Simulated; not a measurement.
Molecule: SiHCl, charge 0, multiplicity 3. SMILES: [SiH]Cl
Geometry: optimised at B3LYP-D3(BJ)/def2-TZVP.

Quantity: vertical ionisation energy (to the doublet state of charge +1; each state is the SCF solution reached for its spin), in eV. Correlated levels leave the core frozen; radicals and triplets are spin-unrestricted; no spin-orbit term is included. Non-relativistic. Basis-set limits of correlation are two-point, X^-3; Hartree-Fock from the larger set.

```csv
level,program,vertical ionisation energy (eV)
HF/def2-TZVPPD,unnamed code,7.53
SVWN5/def2-TZVPD,unnamed code,7.77
PBE/def2-TZVPD,unnamed code,7.75
r2SCAN/def2-TZVPD,unnamed code,7.94
```

Task: Estimate the value at CCSD(T)/CBS(aug-cc-pV(T+d)Z,aug-cc-pV(Q+d)Z) as computed with an electronic-structure code.

Result: 7.86 eV
